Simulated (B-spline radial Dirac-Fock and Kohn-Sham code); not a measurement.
Z = 94 (plutonium), transition energy 395 keV. The computed values come from a radial finite-basis atomic code: a Dirac-Hartree-Slater potential of the neutral atom with a Latter tail (no hole, which puts coefficients of high multipoles low close above an edge), finite nucleus with surface currents. Subshells that would emit electrons below 1 keV are left out.

**Question.** A pure transition shows α(K) = 2.41, L1/L2 = 4.29 and L1/L3 = 3.84. What is its multipolarity?
A. E1
B. E4
C. E3
D. M4
E. M1
F. M2
G. M3
H. E2

**Answer.** G. For comparison, α(K), L1/L2, L1/L3 are E1 0.0185, 4.06, 7.31; E2 0.0471, 0.473, 1.55; E3 0.120, 0.253, 1.17; E4 0.292, 0.195, 1.05; M1 0.445, 7.42, 219; M2 1.16, 5.85, 17.8; M4 4.98, 3.35, 1.62.
